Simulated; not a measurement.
Cm48+, 48 electrons, occupied as [Kr] 4d10 4f2 (the NIST ground configuration). Method: Dirac Kohn-Sham, LB94 model potential, spin-unpolarised, spherical densities, finite nucleus; open shells fill j = l - 1/2 first; Fermi nuclear charge, rms radius 5.8153 fm; computed with a radial shooting solver on a logarithmic mesh with Libxc functionals.

Spin-orbit splittings of the eigenvalues, e(l+1/2) - e(l-1/2), with zeta = 2 splitting/(2l+1) and mean radii in bohr:

| shell | occ. | splitting (eV) | zeta (eV) | <r> j=l-1/2 | <r> j=l+1/2 |
|---|---|---|---|---|---|
| 2p | 6 | 4774 | 3183 | 0.04243 | 0.05324 |
| 3p | 6 | 1126 | 750.8 | 0.1282 | 0.1469 |
| 3d | 10 | 223.5 | 89.38 | 0.1264 | 0.1319 |
| 4p | 6 | 344.8 | 229.9 | 0.2795 | 0.3102 |
| 4d | 10 | 67.31 | 26.92 | 0.2986 | 0.3070 |
| 4f | 2 | 20.79 | 5.940 | 0.2785 | 0.2821 |

The calculation behind this took 0.15 s of wall time on one thread (processor not recorded).
